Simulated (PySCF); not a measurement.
Spin-rotation constants: `C[C@H](C#N)O[SiH2]N`, C3H8N2OSi

Cartesian coordinates in Å; atom numbers follow the order of the lines, from 1:
```xyz
15

C    -1.7621   -1.1701   -0.2222
C    -0.8626   -0.0727    0.3536
C    -1.6855    0.9671    0.9511
N    -2.3348    1.7941    1.3989
O    -0.0736    0.4765   -0.6646
Si    1.4671    0.9874   -0.5629
N     2.4003   -0.2806    0.1501
H    -2.3801   -1.6010    0.5617
H    -2.4014   -0.7503   -0.9954
H    -1.1419   -1.9466   -0.6631
H    -0.2241   -0.4892    1.1480
H     1.6513    1.2878   -1.9763
H     1.6552    2.1083    0.3536
H     2.3271   -1.2076   -0.2427
H     3.3607   -0.0952    0.3885
```

Method used: GIAO HF/pcSseg-1 magnetisability, rotational g tensor and spin-rotation constants, non-relativistic, gas phase (PySCF 2.14.0). Geometry: GFN2-xTB.

(1) Give the nuclear spin-rotation constants along the inertial axes (H = +C I·J) beside the isotropic shieldings.

(2) How do the rotational constants and the g tensor change when H8, H9, H10, H11, H12, H13, H14, H15 are replaced by deuterium?

## Answers

(1) Rotational constants 3.6648, 1.2966, 1.1000 GHz. A star marks the isotopologue with that one atom substituted, in its own axes.
```
atom  isotope  Caa (kHz)  Cbb (kHz)  Ccc (kHz)  mean (kHz)  σ (ppm)
  N4      14N      0.485      0.164      0.248       0.299    -40.9
  N7      14N      0.103      0.030      0.046       0.060    255.3
  H8       1H     -0.164     -0.130     -0.070      -0.121     30.8
  H9       1H     -0.337     -0.140      0.007      -0.156     30.0
 H10       1H     -0.172     -0.046     -0.133      -0.117     30.5
 H11       1H     -0.296     -0.130      0.024      -0.134     27.7
 H12       1H     -0.284     -0.117      0.030      -0.124     27.8
 H13       1H     -0.327      0.035     -0.087      -0.126     27.7
 H14       1H     -0.448     -0.001     -0.137      -0.195     31.6
 H15       1H     -0.125     -0.143     -0.113      -0.127     31.6
  C1     13C*      0.517      0.169      0.168       0.285    167.6
  C2     13C*      0.630      0.240      0.184       0.351    144.8
  C3     13C*      0.829      0.266      0.509       0.535     65.2
  O5     17O*     -0.324     -0.070     -0.093      -0.163    304.3
 Si6    29Si*     -1.914     -0.719     -0.597      -1.077    424.6
```
For the geometry as given, no vibrational averaging.

(2) Constants 3.0435, 1.1709, 0.9865 GHz; g -0.0279, -0.0099, -0.0105, against -0.0317, -0.0113, -0.0115 before.

The PySCF run behind this (15 atoms in its input) took 18 s of wall time on one thread of Arm Neoverse V1, with a peak memory of 0.8 GiB. The host was shared with other jobs.
